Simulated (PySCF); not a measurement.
# Input and output

Pb(CN)2 (singlet). PySCF 2.14.0, RKS B3LYP, Pb def2-SVP with ECP60, C def2-SVP, N def2-SVP; non-relativistic Hamiltonian with scalar-relativistic core potentials where named; density fitting; no spin-orbit coupling. Purpose: singlet excitations, Tamm-Dancoff B3LYP.

```python
mol = gto.M(atom='''
Pb     1.25980    -0.78471     0.00000
C     -0.09674     0.06026     1.63823
N     -0.69860     0.43515     2.56827
C     -0.09674     0.06026    -1.63823
N     -0.69860     0.43515    -2.56827''',
    basis={'Pb': 'def2-SVP', 'C': 'def2-SVP', 'N': 'def2-SVP'},
    ecp={'Pb': 'def2-SVP'},
    charge=0, spin=0)
mf = dft.RKS(mol, xc='B3LYP')
mf.grids.atom_grid = (50, 194)
mf = mf.density_fit()  # fitting sets: Pb def2-universal-JKFIT, C def2-universal-JKFIT, N def2-universal-JKFIT
mf.conv_tol = 1e-08; mf.max_cycle = 55
mf.kernel(dm0)  # dm0: converged density of the relaxed state
td = mf.TDA(); td.nstates = 8; td.kernel()
```

Run from Python with OMP_NUM_THREADS=2; the lines above give its settings. Where DIIS fails, smearing, a level shift and second-order steps follow.
It took 13 s on 2 threads of Arm Neoverse V2 (shared host), from an already converged density.

Q: Where do the frontier levels lie, over both spins?

A: HOMO -8.65 eV, LUMO -4.41 eV. 

Q: What does the SCF print?

A: 
```
init E= -378.461868885863
cycle= 1 E= -378.462729392616  delta_E= -0.000861  |g|= 0.032  |ddm|= 0.19
cycle= 2 E= -378.462200010605  delta_E= 0.000529  |g|= 0.0555  |ddm|= 0.0868
cycle= 3 E= -378.462974954989  delta_E= -0.000775  |g|= 0.0189  |ddm|= 0.0523
cycle= 4 E= -378.463060211452  delta_E= -8.53e-05  |g|= 0.000803  |ddm|= 0.0145
cycle= 5 E= -378.46306038315  delta_E= -1.72e-07  |g|= 0.0002  |ddm|= 0.0016
cycle= 6 E= -378.46306039321  delta_E= -1.01e-08  |g|= 4.12e-05  |ddm|= 0.000366
cycle= 7 E= -378.463060393142  delta_E= 6.8e-11  |g|= 4.49e-05  |ddm|= 5.42e-05
Extra cycle  E= -378.463060390343  delta_E= 2.8e-09  |g|= 0.00012  |ddm|= 0.000102
converged SCF energy = -378.463060390343
```

Q: What are the Mulliken charges and spins?

A: 
| atom | charge (e) | spin (e) |
| --- | --- | --- |
| Pb1 | 0.774 | 0.000 |
| C2 | -0.352 | 0.000 |
| N3 | -0.035 | 0.000 |
| C4 | -0.352 | 0.000 |
| N5 | -0.035 | 0.000 |

Q: Which singlet excitations follow (Tamm-Dancoff, 8 states)?

A: 
| state | eV | oscillator strength |
| --- | --- | --- |
| 1 | 3.40 | 0.0204 |
| 2 | 3.55 | 0.0000 |
| 3 | 4.04 | 0.0041 |
| 4 | 4.18 | 0.0000 |
| 5 | 4.20 | 0.0452 |
| 6 | 4.45 | 0.0320 |
| 7 | 5.57 | 0.0129 |
| 8 | 6.49 | 0.1367 |
Functionals without range separation put charge-transfer states too low; the basis has no diffuse functions.

The geometry was relaxed with r2SCAN (Pb def2-SVP with ECP60, C def2-SVP, N def2-SVP).
